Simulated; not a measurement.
Born–Oppenheimer molecular dynamics of CH$_{6}$F$_{2}$Si$_{2}$ (11 atoms, charge 0, multiplicity 1). It starts at the highest image of a converged band. Of that band: Neighbouring images differ by up to 1.9 eV, so the band resolves the path poorly. A vibrational analysis at the climbing image gives one clearly imaginary mode, 823i cm⁻¹: a first-order saddle point.

The calculation used RKS PBE-D4/6-31G* in the program.

```json
{"ensemble": "NVE (velocity Verlet)", "time step": "0.5 fs", "steps asked": "200", "starting velocities drawn for": "100 K", "seed": "10014"}
```

Frames 2.5 fs apart, positions in Å.

Velocities at 20 fs (Å/ps):

```
Si 1.57 1.22 0.34
Si -0.47 -2.21 -0.87
C -2.20 -0.97 -0.93
H -9.32 3.20 6.19
F -1.09 -0.80 0.90
F 0.03 1.03 -0.47
H 13.10 9.23 12.37
H 4.91 23.32 -2.67
H 9.75 4.77 4.04
H 0.55 -2.12 -6.12
H -3.17 -3.62 3.88
```

```xyz
11
Properties=species:S:1:pos:R:3 time_fs=20 energy_less_start_eV=0.024 T=79
Si -0.246 -0.885 -0.396
Si 0.975 1.432 -0.326
C -1.321 -1.398 0.892
H -0.260 0.290 0.688
F -0.930 -0.432 -1.786
F 1.195 -1.567 -0.657
H 0.021 2.596 -0.264
H 1.916 1.492 0.850
H 1.769 1.427 -1.601
H -2.366 -1.065 0.901
H -1.011 -1.935 1.788
11
Properties=species:S:1:pos:R:3 time_fs=22.5 energy_less_start_eV=0.026 T=78
Si -0.242 -0.881 -0.395
Si 0.974 1.427 -0.328
C -1.326 -1.400 0.890
H -0.285 0.291 0.706
F -0.933 -0.434 -1.784
F 1.195 -1.565 -0.658
H 0.056 2.617 -0.236
H 1.926 1.550 0.839
H 1.791 1.440 -1.592
H -2.366 -1.070 0.882
H -1.014 -1.943 1.797
11
Properties=species:S:1:pos:R:3 time_fs=25 energy_less_start_eV=0.023 T=81
Si -0.238 -0.876 -0.394
Si 0.972 1.421 -0.328
C -1.328 -1.401 0.888
H -0.317 0.272 0.730
F -0.937 -0.436 -1.783
F 1.195 -1.564 -0.659
H 0.092 2.632 -0.219
H 1.933 1.601 0.821
H 1.807 1.454 -1.583
H -2.372 -1.075 0.856
H -1.014 -1.944 1.792
11
Properties=species:S:1:pos:R:3 time_fs=27.5 energy_less_start_eV=-0.008 T=107
Si -0.235 -0.870 -0.394
Si 0.972 1.416 -0.329
C -1.329 -1.401 0.887
H -0.361 0.228 0.768
F -0.941 -0.439 -1.781
F 1.195 -1.564 -0.658
H 0.120 2.643 -0.215
H 1.937 1.639 0.800
H 1.814 1.469 -1.578
H -2.381 -1.082 0.828
H -1.013 -1.936 1.779
11
Properties=species:S:1:pos:R:3 time_fs=30 energy_less_start_eV=-0.128 T=211
Si -0.230 -0.861 -0.395
Si 0.971 1.411 -0.328
C -1.328 -1.399 0.884
H -0.429 0.157 0.831
F -0.945 -0.443 -1.780
F 1.195 -1.565 -0.658
H 0.133 2.651 -0.225
H 1.944 1.658 0.786
H 1.811 1.482 -1.576
H -2.381 -1.095 0.803
H -1.008 -1.930 1.777
11
Properties=species:S:1:pos:R:3 time_fs=32.5 energy_less_start_eV=-0.482 T=516
Si -0.224 -0.849 -0.397
Si 0.971 1.406 -0.327
C -1.325 -1.391 0.880
H -0.542 0.045 0.936
F -0.951 -0.448 -1.780
F 1.196 -1.569 -0.657
H 0.129 2.654 -0.247
H 1.955 1.657 0.782
H 1.800 1.493 -1.580
H -2.377 -1.115 0.784
H -1.001 -1.927 1.785
11
Properties=species:S:1:pos:R:3 time_fs=35 energy_less_start_eV=-1.395 T=1300
Si -0.214 -0.834 -0.402
Si 0.970 1.400 -0.326
C -1.318 -1.377 0.878
H -0.734 -0.143 1.094
F -0.957 -0.454 -1.780
F 1.196 -1.575 -0.656
H 0.113 2.647 -0.279
H 1.967 1.638 0.785
H 1.782 1.498 -1.589
H -2.380 -1.137 0.771
H -1.001 -1.919 1.784
11
Properties=species:S:1:pos:R:3 time_fs=37.5 energy_less_start_eV=-2.316 T=2083
Si -0.200 -0.813 -0.410
Si 0.969 1.394 -0.324
C -1.306 -1.352 0.883
H -1.026 -0.425 1.304
F -0.966 -0.461 -1.783
F 1.196 -1.585 -0.655
H 0.090 2.628 -0.315
H 1.976 1.606 0.791
H 1.759 1.498 -1.600
H -2.389 -1.171 0.759
H -1.009 -1.924 1.764
11
Properties=species:S:1:pos:R:3 time_fs=40 energy_less_start_eV=-2.499 T=2243
Si -0.181 -0.787 -0.421
Si 0.967 1.387 -0.321
C -1.297 -1.329 0.890
H -1.328 -0.574 1.612
F -0.976 -0.471 -1.786
F 1.196 -1.598 -0.654
H 0.064 2.598 -0.348
H 1.975 1.564 0.792
H 1.733 1.490 -1.612
H -2.392 -1.249 0.731
H -1.024 -1.994 1.721
11
Properties=species:S:1:pos:R:3 time_fs=42.5 energy_less_start_eV=-2.357 T=2125
Si -0.158 -0.755 -0.432
Si 0.963 1.380 -0.318
C -1.297 -1.311 0.904
H -1.580 -0.551 1.964
F -0.988 -0.483 -1.792
F 1.196 -1.615 -0.654
H 0.038 2.562 -0.373
H 1.966 1.519 0.792
H 1.708 1.473 -1.622
H -2.384 -1.387 0.664
H -1.037 -2.145 1.626
11
Properties=species:S:1:pos:R:3 time_fs=45 energy_less_start_eV=-1.955 T=1780
Si -0.133 -0.717 -0.442
Si 0.959 1.371 -0.315
C -1.307 -1.290 0.942
H -1.747 -0.568 2.145
F -1.001 -0.497 -1.798
F 1.194 -1.634 -0.654
H 0.009 2.526 -0.384
H 1.954 1.476 0.793
H 1.688 1.451 -1.630
H -2.346 -1.555 0.560
H -1.043 -2.300 1.456
11
Properties=species:S:1:pos:R:3 time_fs=47.5 energy_less_start_eV=-2.187 T=1979
Si -0.107 -0.674 -0.450
Si 0.955 1.362 -0.313
C -1.329 -1.273 0.997
H -1.806 -0.674 2.106
F -1.014 -0.514 -1.805
F 1.191 -1.656 -0.655
H -0.022 2.496 -0.379
H 1.942 1.439 0.803
H 1.676 1.427 -1.633
H -2.260 -1.694 0.447
H -1.038 -2.377 1.244
```

Of the whole run (100 fs, mean temperature of the second half 1567 K): The conserved energy stayed within 2.2 meV per atom of its start (net change -1.4 meV per atom), so there is no drift, though single steps change it by up to 22 meV in the whole system, a sign of fast motions only just resolved. The kinetic energy rose, since the run started high on the potential surface and went downhill. A run of 0.1 ps of so small a system gives no equilibrium averages. The orbitals stay closed-shell, which can raise the energy where a bond breaks towards radicals; this wasn't checked here.

Run time: 4.8 min on 2 threads of Intel(R) Xeon(R) CPU @ 2.80GHz (Skylake/Cascade Lake) (shared host), peak memory 0.16 GiB.
